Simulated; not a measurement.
Species: H₂BSeO, net charge -1, singlet state. 
Coordinates optimised at B3LYP-D3(BJ)/def2-TZVP:
```
B
O 1 1.3815
H 2 0.9705 1 114.61
Se 1 2.1763 2 109.54 3 0.00
H 4 1.5126 1 106.36 2 0.00
```
Charge -1, spin multiplicity 1.

Basis-set convergence of Hartree-Fock and CCSD correlation energies (hartree) with the program. Frozen core in correlated methods unless marked; unrestricted references for open shells; no spin-orbit coupling. The frozen core is the preceding noble-gas configuration, with the filled d and f shells of earlier blocks. No relativistic terms. This anion needs diffuse functions, which these sets lack.

```
basis    functions        E(HF)  E(corr, CCSD)
-------  ---------  -----------  -------------
cc-pVDZ         65  -2500.51655       -0.42212
cc-pVTZ        131  -2500.63201       -0.53224
cc-pVQZ        238            …              …
```

Fill in the missing entries.


- cc-pVQZ, E(HF): -2500.64586
- cc-pVQZ, E(corr, CCSD): -0.56875
